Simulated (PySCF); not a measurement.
[PySCF 2.14: GIAO PBE0/pcSseg-1 shieldings; geometry from GFN2-xTB; no solvent model; relativity neglected; one conformer; equivalent nuclei averaged]

References, each an isolated molecule treated in the same way: ¹H, ¹³C against TMS. Shifts are as computed. Against solution values, carbons near 30 ppm lie about +3 ppm off and those near 130 ppm about +5 ppm; carbons on Cl a further +6 ppm. Of 1211 compounds with measured shifts, 218 miss one by over three times the rms of a fit or turn the order of signals round; such compounds aren't used in these exercises. Carbons bonded to Cl come out too deshielded.

Q: Order these molecules by the shift of their most shielded carbon, lowest δ first.
A. COc1pcpc(Cl)p1
B. Cn1cc(Cl)nn1
C. CCOCCC(F)(F)F
D. [SiH3]c1cnc(Cl)cn1

A: C (15.7 ppm, methyl carbon), B (36.8 ppm, methyl carbon bonded to N), A (61.1 ppm, methyl carbon bonded to O), D (151.0 ppm, aromatic CH next to a ring nitrogen).

Q: How many ¹³C and ¹H signals does each give (equivalence by symmetry and fast rotation, but not about amide C–N or C=N bonds)? `Cn1cc(Cl)nn1`, `[SiH3]c1cnc(Cl)cn1`, `CCOCCC(F)(F)F`, `COc1pcpc(Cl)p1`

A: Cn1cc(Cl)nn1: 3 C, 2 H; [SiH3]c1cnc(Cl)cn1: 4 C, 3 H; CCOCCC(F)(F)F: 5 C, 4 H; COc1pcpc(Cl)p1: 4 C, 2 H.

Cost: 4 timed runs behind this (PBE0/pcSseg-1 NMR shielding; inputs of 11 to 18 atoms) needed 15 to 64 s of wall time each, on one thread of various Arm Neoverse and Intel Xeon processors (where recorded). Some hosts were shared with other jobs, which can slow a run.
